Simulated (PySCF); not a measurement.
C6H7N.
Structure used (GFN2-xTB, normal-mode sample at 300 K), in Å, numbered top down from 1:
```xyz
14
C6H7N angstrom
C      1.878   -0.164   -0.529
C      0.487   -0.103   -0.156
C     -0.466    0.817    0.204
C     -0.469    2.139    0.579
N     -0.768    3.250    0.935
C     -1.542   -0.256    0.354
C     -0.480   -1.246   -0.103
H      1.953   -0.253   -1.679
H      2.336   -1.097   -0.123
H      2.355    0.746   -0.197
H     -2.464   -0.095   -0.255
H     -1.892   -0.371    1.403
H     -0.024   -1.904    0.646
H     -0.742   -1.843   -0.944
```

Computed with TDDFT B3LYP/def2-SVPD, vertical, gas phase, core orbitals frozen in the response in PySCF. The geometry is no minimum: it is one classical normal-mode sample at 300 K about the GFN2-xTB minimum, 0.58 eV above it at that level.

Ground-to-excited transition dipoles (e·a0, same axes as the geometry; the sign carries no meaning), for the states with f of 0.002 or more among the lowest 5:

```tsv
state	E (eV)	μx	μy	μz
S1	5.276	0.635	-1.016	-0.380
S2	5.383	-0.505	0.786	0.330
S3	5.640	0.058	-0.109	-0.011
S4	6.278	-0.015	0.125	-0.191
S5	6.428	-0.088	-0.149	0.170
```

Work out the oscillator strengths.

f = (2/3) ΔE |μ|² with ΔE in hartree (27.2114 eV).

```csv
state,|μ|² (au),|μ| (D),f
S1,1.579,3.19,0.204
S2,0.983,2.52,0.130
S3,0.015,0.32,0.002
S4,0.052,0.58,0.008
S5,0.059,0.62,0.009
```

What angle do the transition dipoles of S1 and S2 make?

|cos θ| = |μa·μb| / (|μa| |μb|) = 1.00, so θ ≈ 2° (taken between 0 and 90°, since the signs are arbitrary).

What peak molar absorption coefficient would the strongest computed level give as a lone Gaussian band 0.3 eV wide at half height?

ε(max) = 2.175×10⁸ f / FWHM, with the width in cm⁻¹. S1: 2.175×10⁸ × 0.2041 / 2420 ≈ 18000 L mol⁻¹ cm⁻¹.

Hardware: an x86-64 server with one thread, shared host. Cost: 31 s wall.
